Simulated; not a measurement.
Trial structure: C2H6F2Si (intended: SMILES C[Si](C)(F)F), every atom displaced at random, sigma 0.10 A.

```xyz
11

C      1.4930    -0.5966    -0.3549
Si     0.1927     0.7936    -0.2195
C     -1.6426    -0.0749     0.4341
F      0.5351     2.1096     0.5188
F     -0.2144     0.9595    -1.8299
H      1.2269    -1.5200    -0.7780
H      2.4534    -0.0697    -0.6201
H      1.5455    -0.7921     0.9316
H     -2.3993     0.6688     0.3678
H     -1.8814    -0.9517     0.0453
H     -1.3088    -0.5265     1.5048
```
Charge 0, spin multiplicity 1.

Level of theory: PBE0/def2-TZVP, restricted.

After 8 energy evaluations the energy has fallen by 2.46 eV and the intended bonds are there. Against the start: Newly counted as bonds: C1–H8 (1.30 → 1.09 Å). The end point (C2v): minimum.

Final geometry:
Distances (Å): C1–Si2 1.845, C1–H6 1.093, C1–H7 1.092, C1–H8 1.093, Si2–C3 1.845, Si2–F4 1.596, Si2–F5 1.596, C3–H9 1.092, C3–H10 1.093, C3–H11 1.093; angles (°): Si2–C1–H6 110.9, Si2–C1–H7 110.5, Si2–C1–H8 110.9, H6–C1–H7 108.1, H6–C1–H8 108.2, H7–C1–H8 108.1, C1–Si2–C3 115.9, C1–Si2–F4 108.7, C1–Si2–F5 108.7, C3–Si2–F4 108.7, C3–Si2–F5 108.7, F4–Si2–F5 105.8, Si2–C3–H9 110.5, Si2–C3–H10 110.9, Si2–C3–H11 110.9, H9–C3–H10 108.1, H9–C3–H11 108.1, H10–C3–H11 108.2.

Bonds are judged by distance (1.2 times the sum of covalent radii, 1.32 for bridging hydrogen, 1.5 where pieces are held stiffly; atoms across a flat four-ring of two O, N, S or halogen bridges, and doubly bridged s-block atoms, are not joined).
